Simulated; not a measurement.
Neutral meitnerium, 109 electrons, occupied as [Rn] 5f14 6d7 7s2 (a chosen configuration; the ground configuration is not known). Calculated with a radial shooting solver on a logarithmic mesh with Libxc functionals: scalar-relativistic Kohn-Sham, exchange-only B88, spin-polarised, spherical densities, finite nucleus; open shells are filled with parallel spins first (spin-orbit coupling, left out, can overturn this in heavy ions); Fermi nuclear charge, rms radius 6.02 fm (estimated from 0.836 A^(1/3) + 0.57 fm).

X-ray form factor f0, the Fourier transform of the density (f0(0) = 109):

| sin(theta)/lambda (1/angstrom) | f0 (electrons) |
|---|---|
| 0.05 | 107.526 |
| 0.1 | 103.692 |
| 0.15 | 98.672 |
| 0.2 | 93.369 |
| 0.25 | 88.212 |
| 0.3 | 83.343 |
| 0.4 | 74.548 |
| 0.5 | 66.973 |
| 0.6 | 60.524 |
| 0.8 | 50.439 |
| 1 | 43.136 |
| 1.25 | 36.530 |
| 1.5 | 31.525 |
| 2 | 23.698 |

Cost: the calculation behind this took 0.41 s (wall time) on one thread (processor not recorded).
